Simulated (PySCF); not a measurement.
Spin–spin coupling constants

Geometry (Å), atoms numbered from 1 in this order:
```xyz
8

Ni    0.0098    0.0046    0.0640
H    -0.1083    0.2615    1.5890
C     1.7541   -0.0657   -0.1097
O     2.9133   -0.0964   -0.1172
C    -0.7970    1.4364   -0.5507
O    -1.3480    2.4130   -0.8468
C    -0.8534   -1.5171   -0.0683
O    -1.4323   -2.5219   -0.0440
```

Total charge -1.

Method: PBE/pcJ-1 (pcSseg-1 on Ni)//PBE0-D3(BJ)/def2-SVP, PySCF; isolated molecule, single conformer, non-relativistic. Couplings are averaged over pairs made equivalent by symmetry, fast rotation or ring inversion, so a value needn't be that of the named pair in this geometry, while other rotamers aren't included; one pair stands for each set, and the list holds those of at least 0.8 Hz over up to four bonds.

Isotopes: 13C, 17O, 1H. Couplings to quadrupolar nuclei such as 17O and 33S are rarely resolved in practice.

| pair | bonds | J (Hz) |
| --- | --- | --- |
| C3, O4 | 1 | 34.2 |
| H2, C3 | 2 | ? |
| C3, C5 | 2 | ? |

Q: Estimate the withheld couplings, with signs.

A: 
- 2J(H2,C3) = -9.3 Hz
- 2J(C3,C5) = 4.4 Hz

The PBE/pcJ-1 Ni:pcSseg-1 indirect spin-spin coupling run behind this (8 atoms in its input) needed 2.3 min of wall time on one thread of Arm Neoverse V2, with a peak memory of 0.67 GiB. The host was shared with other jobs.
